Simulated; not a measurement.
O (SMILES [O-]), charge -1, doublet (a gas-phase anion, which may not be bound at this level); CCSD/cc-pVDZ.

This input is right and runs as meant.

The program was given this input:
Input:
```yaml
crystal:
  periodic: [false, false, false]
  atoms:
    - {symbol: O, position_ang: [0.00000000, 0.00000000, 0.00000000]}
basis:
  gaussian:
    orbitals: cc-pVDZ
total_charge: -1
magnetization: {spin_polarized: true, initial_magnetization: 1}
correlation: {method: ccsd}
```

It converges to -74.87284 Eh.

Edit:
```diff
 total_charge: -1
-magnetization: {spin_polarized: true, initial_magnetization: 1}
 correlation: {method: ccsd}
```

Task: What happens when this is run?

Result: The magnetization block was left out for an open shell. The run ends without an error and gives nearly the same energy, 41.9 µEh from the correct input's -74.87284 Eh.

Edit:
```diff
 correlation: {method: ccsd}
+scf:
+  occupations: {method: fixed}
```

Task: What does the program do after this edit?

Result: A plane-wave key was typed in a Gaussian-basis run. The program stops before any SCF cycle: `Error: invalid value for 'basis.gaussian': such a run doesn't read scf.occupations; remove what it names`.

Edit:
```diff
 total_charge: -1
-magnetization: {spin_polarized: true, initial_magnetization: 1}
+magnetization: {spin_polarized: true, initial_magnetization: 3}
 correlation: {method: ccsd}
```

Task: What does the program do after this edit?

Result: 3 unpaired electrons were typed, another state of the same parity. The run ends without an error, but with the wrong result: -73.90088 Eh against -74.87284 Eh for the correct input (609.9 kcal/mol). Signs: <S^2> 3.76 in place of 0.75.
